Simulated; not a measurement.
The americium ion Am84+, configuration [Ne] 3s1 (the NIST ground configuration).

Calculated with a radial shooting solver on a logarithmic mesh with Libxc functionals: Dirac Kohn-Sham, PBE, spin-unpolarised, spherical densities, point nucleus.

Energy parts (eV):
part                       energy
total                  -547246.66
kinetic                 731260.86
electron-nucleus      -1306621.92
Hartree                  33637.25
exchange-correlation     -5522.86

Orbitals (lengths in bohr, moments of r in powers of bohr; <r^-3> diverges for s and p1/2):
\begin{tabular}{lrrrrr}
orbital & occ. & eigenvalue (eV) & <r^-3> & <r> & small-component weight \\ \hline
1s1/2 & 2 & -134201.8 & - & 0.01298 & 1.38e-01 \\
2s1/2 & 2 & -32047.40 & - & 0.05302 & 3.34e-02 \\
2p1/2 & 2 & -31350.91 & - & 0.04269 & 3.34e-02 \\
2p3/2 & 4 & -26712.11 & 41170 & 0.05296 & 2.81e-02 \\
3s1/2 & 1 & -13154.92 & - & 0.1296 & 1.34e-02 \\
\end{tabular}

The highest occupied level is 3s1/2 at -13154.9 eV. For comparison, the ionisation energy in NIST's Atomic Spectra Database is 13190 eV (theoretical). In exact Kohn-Sham theory the highest level is minus the ionisation energy; the functional's error, spin-orbit coupling or QED terms that a run lacks, the filling of open shells and the uncertainty of a tabulated value can all part the two.

Beside tabulated values, note that spin-unpolarised runs miss the spin-polarisation part of the exchange energy of open shells.

Time and hardware: the calculation behind this took 0.05 s (wall time) on one thread (processor not recorded).
